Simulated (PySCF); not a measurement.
Input for PySCF:
```python
from pyscf import gto, scf, dft, solvent

mol = gto.M(
    atom='''
Si    0.072890   -0.051670    0.942971
Cl    1.187203   -1.081357   -0.422780
S    -1.201735    1.095066   -0.410256
H    -1.975149    1.585394    0.549774
''',
    basis='6-31g',
    charge=0,
    spin=0,
    verbose=4,
)

mf = dft.RKS(mol)
mf.xc = 'pbe0'
mf = mf.PCM()
mf.with_solvent.method = 'IEF-PCM'
mf.with_solvent.eps = 8.93
mf.kernel()
```

What is the computed HOMO-LUMO gap (PBE0/6-31G, IEF-PCM(dichloromethane) in PySCF)?

4.52 eV

Predict the HOMO energy from PBE0/6-31G, IEF-PCM(dichloromethane).

-7.28 eV

What is the computed nuclear repulsion energy (PBE0/6-31G, IEF-PCM(dichloromethane))?

171.7959 Eh

Estimate the Mulliken (on the basis functions themselves) charges in atom order that PBE0/6-31G, IEF-PCM(dichloromethane) returns for this input.

Si1 0.54, Cl2 -0.33, S3 -0.36, H4 0.15

What dipole moment does PBE0/6-31G, IEF-PCM(dichloromethane) give?

3.30 D
